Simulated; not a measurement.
Isomers of C6H16O4V (doublet), relaxed with PBE-D4/def2-SVP; total energies from the program at RPA@PBE/def2-TZVP.

```tsv
isomer	description	energy (Eh)
A	V(OiPr)(OMe)3 (C₆H₁₆O₄V)	-1482.77996
B	V(OEt)2(OMe)2 (C6H16O4V)	-1482.77763
```

Correlated methods freeze 15 core orbitals; core or outer-core shells of V are correlated, in sets that lack core-valence functions.

Work out the relative energies (1 Eh = 2625.5 kJ/mol) and the Boltzmann populations at 800 K from electronic energies alone (R = 8.314 J/mol/K).

ΔE: A 0.0, B 6.1 kJ/mol. RT = 6.65 kJ/mol. Factors exp(−ΔE/RT): A 1, B 0.4; sum 1.400. Populations: A 71.4 %, B 28.6 %. Zero-point energy, vibrational entropy and symmetry numbers are left out and can shift these; an error of 4 kJ/mol changes a ratio by a factor of 1.8. Over the other density-functional and correlated levels in def2 sets, the gap between A and B ranges from 1 to 7 kJ/mol.

Of two timed runs behind this (inputs of 27 atoms), the shorter took 7 s of wall time and the longer 7.5 s, on one NVIDIA H100 GPU, with 2 threads of AMD EPYC 7R13. The hosts and some GPUs were shared, so the times are rough. The program was a development build.
